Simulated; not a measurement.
Pb IV, configuration [Xe] 4f14 5d10 6s1.

All-electron calculation, scalar-relativistic Kohn-Sham, LDA (Slater exchange, VWN5 correlation), spin-polarised, spherical densities, finite nucleus; open shells are filled with parallel spins first (spin-orbit coupling, left out, can overturn this in heavy ions); Fermi nuclear charge, rms radius 5.5012 fm. Program: a radial shooting solver on a logarithmic mesh with Libxc functionals.

Energy parts (hartree):
part                       energy
total                 -20862.9466
kinetic                23556.9055
electron-nucleus      -51999.1207
Hartree                 7953.6542
exchange-correlation    -374.3856

Orbitals (lengths in bohr, moments of r in powers of bohr):
| orbital | occ. | eigenvalue (hartree) | <1/r> | <r> |
|---|---|---|---|---|
| 1s up | 1 | -3235.196 | 101.2 | 0.01607 |
| 1s down | 1 | -3235.194 | 101.2 | 0.01607 |
| 2s up | 1 | -579.6318 | 23.77 | 0.06766 |
| 2s down | 1 | -579.6312 | 23.77 | 0.06766 |
| 2p up | 3 | -497.7777 | 20.90 | 0.06145 |
| 2p down | 3 | -497.7771 | 20.90 | 0.06145 |
| 3s up | 1 | -139.9408 | 8.810 | 0.1747 |
| 3s down | 1 | -139.9400 | 8.810 | 0.1747 |
| 3p up | 3 | -116.4574 | 7.976 | 0.1765 |
| 3p down | 3 | -116.4567 | 7.976 | 0.1765 |
| 3d up | 5 | -92.39818 | 7.487 | 0.1600 |
| 3d down | 5 | -92.39756 | 7.487 | 0.1600 |
| 4s up | 1 | -32.47497 | 3.797 | 0.3846 |
| 4s down | 1 | -32.47388 | 3.797 | 0.3846 |
| 4p up | 3 | -24.77245 | 3.413 | 0.4103 |
| 4p down | 3 | -24.77123 | 3.413 | 0.4103 |
| 4d up | 5 | -15.83535 | 3.069 | 0.4312 |
| 4d down | 5 | -15.83399 | 3.069 | 0.4312 |
| 5s up | 1 | -6.36359 | 1.602 | 0.8527 |
| 5s down | 1 | -6.36076 | 1.602 | 0.8524 |
| 4f up | 7 | -5.96076 | 2.676 | 0.4539 |
| 4f down | 7 | -5.95928 | 2.676 | 0.4538 |
| 5p up | 3 | -4.21928 | 1.369 | 0.9756 |
| 5p down | 3 | -4.21484 | 1.371 | 0.9745 |
| 5d up | 5 | -1.83212 | 1.022 | 1.281 |
| 5d down | 5 | -1.81953 | 1.027 | 1.274 |
| 6s up | 1 | -1.41015 | 0.6127 | 2.085 |
| 6s down | 0 | -1.37694 | 0.6142 | 2.084 |

The highest occupied level is 6s up at -38.372 eV. The electron density at the nucleus is 2.943e+06 e/bohr^3 (large components only).

Timing: the calculation behind this took 0.27 s of wall time on one thread (processor not recorded).
